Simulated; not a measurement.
A set of 12 reactions (ligand exchange), with CCSD(T)/CBS values in kJ/mol:

```
                                                                                reaction      ΔE
                        `O=[C](O)[In]([OH])[OH]` + NH₃ → `[NH2][In]([OH])[C](=O)O` + H₂O    16.3
                      `[AlH2][O][SiH2][SiH3]` + `OBO` → `OBO[SiH2][SiH3]` + `[OH][AlH2]`    19.5
                                               `CO[SiH](N)S` + NH₃ → `CO[SiH](N)N` + H₂S    -1.2
                                        `C[B](C)[GaH2]` + H₂Se → `CB(C)[SeH]` + `[GaH3]`  -102.9
                                            `C[SiH](O)[SeH]` + PH₃ → `C[SiH](O)P` + H₂Se    56.4
                        `B[N]([GeH3])CC` + `OCC(F)(F)F` → `BOCC(F)(F)F` + `CC[NH][GeH3]`    15.5
          `CC(C)(C)[NH][Sn]([F])([F])[F]` + NH₃ → `[NH2][Sn]([F])([F])[F]` + `CC(C)(C)N`    17.6
                              `C[SiH](O)[SeH]` + `O[SiH2]O` → `C[SiH](O)O[SiH2]O` + H₂Se   -57.8
                                                       `CCB(C)S` + NH₃ → `CB(N)S` + `CC`  -104.6
                          `[CH3][Al]([Cl])[N]=C=O` + H–F → `[CH3][Al]([F])[N]=C=O` + HCl   -19.9
`CC(C)(C)[NH][Sn]([F])([F])[F]` + `O[SiH3]` → `[F][Sn]([F])([F])[O][SiH3]` + `CC(C)(C)N`    -5.0
                              `C[SiH](F)[InH2]` + `N=C=O` → `O=C=[N][InH2]` + `C[SiH2]F`   -73.3
```

Program: an electronic-structure code. Geometries: PBE0-D4/def2-TZVP. ΔE: electronic, gas phase. CCSD(T)/CBS is the MP2 limit (def2-TZVPP, def2-QZVPP) plus CCSD(T) − MP2 in def2-TZVPP, frozen cores. This one scheme is used for every species. DFT in def2-TZVPP. def2 core potentials past Kr. For Ga, Ge, In, Se, Sn outer-core shells are correlated without core-valence functions, which leaves a few kJ/mol of doubt a bond. Scalar relativity is left out up to krypton. Each species was taken in one conformer, which may not be the lowest.

Give the mean, mean absolute and largest difference (level minus CCSD(T)/CBS, kJ/mol) for: PBE0-D4, ωB97X-V, ωB97M-V, B2PLYP, r2SCAN, PBE0, HF/def2-TZVPP, MP2/def2-TZVPP, SCS-MP2/def2-TZVPP, CCSD/def2-TZVPP, HF/def2-QZVPP, MP2/def2-QZVPP, SCS-MP2/def2-QZVPP, MP2/CBS(def2). (Estimate.)

The program gave:
```tsv
level	mean	mean absolute	largest
PBE0-D4	2.6	4.6	18.3
ωB97X-V	-1.6	3.1	-6.7
ωB97M-V	-0.9	2.6	7.1
B2PLYP	-3.3	4.7	-11.1
r2SCAN	-0.2	4.0	9.8
PBE0	0.7	5.9	16.8
HF/def2-TZVPP	-10.9	14.2	-27.9
MP2/def2-TZVPP	-0.7	2.7	-11.2
SCS-MP2/def2-TZVPP	-3.1	4.2	-10.2
CCSD/def2-TZVPP	-2.9	3.4	-7.1
HF/def2-QZVPP	-11.7	15.1	-31.2
MP2/def2-QZVPP	-0.1	2.8	-9.6
SCS-MP2/def2-QZVPP	-2.7	3.7	-10.1
MP2/CBS(def2)	0.8	3.4	-8.3
```

The largest T1 diagnostic in the set is 0.018, for `O=[C](O)[In]([OH])[OH]` (customary mark 0.02).

CCSD(T)/CBS is a level of theory with its own doubt, and the functionals carry their triple-zeta basis error, so these figures describe this set and don't rank the functionals.

Wall-clock times of runs on species here (2 to 19 atoms): PBE0-D4/def2-TZVPP single point (40 runs), 0.15 to 15 s each on 2 to 8 threads, plus one NVIDIA H100 GPU for 4 of the runs; wB97M-V/def2-TZVPP single point (40 runs), 0.55 to 22 s each on 2 to 8 threads, plus one NVIDIA H100 GPU for 4 of the runs; MP2/def2-QZVPP single point (28 runs), 3.8 to 42 s each on 2 to 8 threads, plus one NVIDIA H100 GPU for 6 of the runs; PBE0-D4/def2-TZVP vibrational analysis (35 runs), 0.8 s to 5.1 min each on 2 to 8 threads, plus one NVIDIA H100 GPU for 3 of the runs. They ran on various AMD EPYC, Arm Neoverse and Intel Xeon processors (where recorded). Some hosts and some GPUs were shared with other jobs. The program was a development build.
